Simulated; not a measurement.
Co18+, configuration 1s1 2s2 2p5 3p1 (not the ground configuration). All-electron calculation, Dirac Kohn-Sham, PBE, spin-unpolarised, spherical densities, finite nucleus; open shells are shared between the two j in proportion to 2j + 1; Fermi nuclear charge, rms radius 3.7875 fm. Program: a radial shooting solver on a logarithmic mesh with Libxc functionals.

Radial electron density D(r) = 4 pi r^2 rho(r):

r (bohr),D(r) (e/bohr)
0.00323,0.9152
0.003613,1.117
0.004009,1.340
0.004485,1.627
0.005016,1.969
0.00561,2.374
0.006225,2.816
0.006963,3.371
0.007788,4.015
0.008711,4.758
0.009666,5.540
0.01081,6.487
0.01209,7.540
0.01353,8.693
0.01501,9.842
0.01679,11.14
0.01878,12.48
0.021,13.80
0.02349,15.06
0.02607,16.13
0.02916,17.10
0.03261,17.84
0.03648,18.29
0.04047,18.45
0.04527,18.36
0.05063,18.06
0.05664,17.69
0.06284,17.42
0.07029,17.43
0.07862,17.93
0.08794,19.08
0.09758,20.79
0.1091,23.23
0.1221,26.03
0.1365,28.76
0.1515,30.76
0.1695,31.84
0.1895,31.38
0.212,29.26
0.2371,25.64
0.2631,21.38
0.2943,16.48
0.3292,11.93
0.3682,8.256
0.4086,5.821
0.457,4.153
0.5111,3.176
0.5717,2.543
0.6344,2.043
0.7096,1.507
0.7936,0.9950
0.8877,0.5731
0.985,0.2983
1.102,0.1247
1.232,0.04289
1.378,0.01189
1.529,0.002921
1.711,0.0004999

D(r) has 2 maxima, at r = 0.0411, 0.174 bohr, and minima at 0.0665 bohr, inside which lie 0.93 electrons.

The run behind this took 0.09 s on one thread (processor not recorded).
